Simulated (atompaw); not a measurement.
**PBE PAW (atompaw) dataset for Sm, scalar-relativistic all-electron reference.**

Input for atompaw 4.2.0.5:

```
Sm 62
GGA-PBE scalarrelativistic loggrid 2001 logderivrange -2 5 176
6 6 5 4 0 0
6 0 1
6 1 0
5 2 2
4 3 5
0 0 0
c
c
c
c
c
v
c
c
c
c
v
c
c
v
c
2
3.00 2.55 2.10 2.75
y
0.5
n
y
3.9
n
y
2.65
n
custom rrkj vanderbiltortho besselshape
3 1 vpsmatchnc
3.00
3.00
3.00
3.00
3.00
3.00
PWSCFOUT
UPFDX 0.0125d0 UPFXMIN -7.d0 UPFZMESH 62.d0
END
```

Command:

```bash
atompaw < Sm.input > Sm.log
```

The program printed (summary file):

```
[... start of the log left out ...]
   Valence                  :     -470.76768859187678

 PAW parameters:
       lmax =            2
         rc =    3.0036347465589861
        irc =         1515
   rc_shape =    2.5541879789160258
    rc_vloc =    2.1141003308290651
    rc_core =    2.7511669757510853
   Vloc: VPS match (norm-conservation) with l= 3;e=   1.0000E+00
   Projector type: RRKJ pseudization + Vanderbilt ortho.
   Bessel compensation charge shape zeroed at   2.5542E+00

 Number of basis functions     6
 No.   n  nodes  l      Energy         Cp coeff         Occ
  1    6    5    0   -0.2571615E+00  0.6154959E+03  0.1000000E+01
  2  999    6    0    0.5000000E+00  0.7545025E+02  0.0000000E+00
  3    6    4    1   -0.8067047E-01  0.2199334E+01  0.0000000E+00
  4  999    5    1    0.3900000E+01  0.1320262E-01  0.0000000E+00
  5    5    2    2   -0.1379587E+00  0.2890921E+00  0.2000000E+01
  6  999    3    2    0.2650000E+01  0.2100556E+01  0.0000000E+00

 Eigenvalues of overlap operator (in the basis of projectors):
    1       -4.67055102E+03
    2       -1.16318769E+00
    3        1.54955359E-01
    4        2.53271762E+00
    5        8.40513187E+01
    6        1.21595417E+05

The overlap operator has at least one negative eigenvalue!
It might be not positive definite...
Program is stopping.
This probably means that your projectors are too similar
or that your PAW basis is incomplete.
Advice: try to change your input parameters (f.i. : reference energies).
```

The run stopped because the overlap operator built from these waves and projectors is not positive definite.

The run took about 10 s on one core of a shared server CPU.
